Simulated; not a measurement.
Species: Am XXII. Configuration: [Xe] 4f14 5d6 (the NIST ground configuration). Calculated with a radial shooting solver on a logarithmic mesh with Libxc functionals: non-relativistic Kohn-Sham, PBE, spin-polarised, spherical densities, point nucleus; open shells are filled with parallel spins first (spin-orbit coupling, left out, can overturn this in heavy ions); relativity is left out, which matters for an element this heavy.

Unscreened Slater integrals over Kohn-Sham orbitals (eV). They are taken over the spin-up orbitals.

| integral | value |
|---|---|
| F0(5d,5d) | 32.776 |
| F2(5d,5d) | 17.533 |
| F4(5d,5d) | 12.126 |
| F0(5d,5p) | 33.663 |
| F2(5d,5p) | 18.061 |
| G1(5d,5p) | 22.918 |
| G3(5d,5p) | 14.671 |
| F0(5d,5s) | 34.063 |
| G2(5d,5s) | 17.889 |
| F0(5p,5p) | 34.656 |
| F2(5p,5p) | 18.807 |
| F0(5p,5s) | 35.104 |
| G1(5p,5s) | 24.440 |
| F0(5s,5s) | 35.577 |

Derived for the open shells (J is the average intra-shell exchange parameter used in DFT+U). 5d: Racah B = F2/49 - 5 F4/441 = 0.2203 eV, C = 35 F4/441 = 0.9623 eV, C/B = 4.37, F4/F2 = 0.692, J = (F2 + F4)/14 = 2.119 eV.

Cost: the run behind this took 0.23 s (wall time) on one thread (processor not recorded).
